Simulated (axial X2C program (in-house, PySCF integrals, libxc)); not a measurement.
## Mt: configurations by level of theory

Calculated with an axial X2C code built on PySCF integrals, basis dyall-cv3z (cores contracted in-house), spin-free (one-electron X2C) and two-component (2c, atomic mean-field Coulomb and Gaunt terms). Energies in eV from the lowest row of each column (rows without correlated energies are left out; n/a marks j-coupled starts, which PBE0 does not hold); electrons by l are Mulliken totals of the Hartree–Fock solution, and PBE0 can relax to another configuration under the same block occupation. Coupled cluster uses truncated natural virtuals with an MP2 remainder. Frozen shells in the correlated columns: 6 s, 5 p, 3 d, 2 f.

Spin-free determinants:

```
 electrons by l  M_S, M_L    HF   MP2  CCSD(T)  PBE0
s14 p30 d37 f28    3/2, 2  0.00  0.00     0.00  0.00
s14 p30 d37 f28    3/2, 3  0.04  0.02     0.02  0.15
s14 p30 d37 f28    3/2, 0  0.18  0.14     0.12  0.03
s14 p30 d37 f28    3/2, 1  0.54  0.36     0.30  0.27
s14 p30 d37 f28    3/2, 1  0.69  0.51     0.43  0.44
```

Two-component determinants:

```csv
electrons by l,2M_J,HF,MP2,CCSD(T),PBE0
s14 p30 d37 f28,9,0.00,0.00,0.00,0.00
s14 p30 d37 f28,7,0.04,0.05,0.00,0.01
s14 p30 d37 f28,3,0.38,0.28,0.14,0.18
```

Spin-free rows of one term, and 2c rows of one J level, should be degenerate; broken spherical symmetry, the missing current term of PBE0 and determinants that mix terms or J levels spread them. The search is wide but not exhaustive and can miss a configuration; gaps between s and d configurations can be off by some tenths of an eV with this basis and core.

The run took 9.2 min on 1 thread of Intel(R) Xeon(R) Processor @ 2.30GHz, on a shared host.
